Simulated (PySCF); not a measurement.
C₃H₄N₂, SMILES c1c[nH]cn1. Heavy atoms are numbered as in [cH:1]1[cH:2][nH:3][cH:4][n:5]1. Hydrogens are named by the atom that carries them.

Coordinates come from a r2SCAN-D4/def2-SVP optimisation.

Calculation: PBE/def2-TZVP (PySCF).

Atomic charges (e), one atom of each kind:

```csv
atom,Mulliken,meta-Löwdin,IAO
C1 (CH),-0.12,-0.09,-0.10
C2 (CH),-0.09,-0.13,-0.15
N3 (NH),-0.17,-0.16,-0.22
C4 (CH),0.00,0.01,0.01
N5,-0.22,-0.28,-0.32
H on C1,0.12,0.13,0.16
H on C2,0.13,0.13,0.17
H on N3,0.22,0.25,0.29
H on C4,0.13,0.13,0.16
```

Computed Mayer and Wiberg (Löwdin basis) orders of the bonds:
```tsv
bond	Mayer	Wiberg
C1–C2	1.61	1.76
C2–N3	1.18	1.48
N3–C4	1.23	1.55
C1–N5	1.40	1.62
C4–N5	1.67	1.94
```
